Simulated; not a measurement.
Values are calculated unless marked as measured or tabulated.
Ga II, 30 electrons, occupied as [Ne] 3s2 3p5.5 3d10 4s2 4p0.5 (fractional occupations, a model configuration).

Code: a radial shooting solver on a logarithmic mesh with Libxc functionals. Model: Dirac Kohn-Sham, BLYP, spin-unpolarised, spherical densities, point nucleus; open shells fill j = l - 1/2 first.

Energy parts (hartree):
total: -1942.38553
kinetic: 1981.14180
electron-nucleus: -4672.24778
Hartree: 824.13966
exchange-correlation: -75.41920

Orbitals (lengths in bohr, moments of r in powers of bohr; r(90%) holds 90 % of the orbital's charge):
orbital  occ.  eigenvalue (hartree)  r(90%)
1s1/2       2             -376.5458  0.0868
2s1/2       2             -46.92332   0.337
2p1/2       2             -41.61750   0.308
2p3/2       4             -40.59944   0.313
3s1/2       2              -5.93973   0.973
3p1/2       2              -4.22069    1.03
3p3/2     3.5              -4.08568    1.05
3d3/2       4              -1.19768    1.33
3d5/2       6              -1.17998    1.34
4s1/2       2              -0.65678    3.21
4p1/2     0.5              -0.37625    4.14
4p3/2       0              -0.36899    4.20

The highest occupied level is 4p1/2 at -10.238 eV. The density falls to 0.001 e/bohr^3 at r = 3.89 bohr. Summed over all electrons, <r^2> = 27.01 bohr^2, which gives a Langevin (diamagnetic) susceptibility term of -21.4 x 10^-6 cm^3/mol.

The calculation behind this took 0.11 s (wall time) on one thread (processor not recorded).
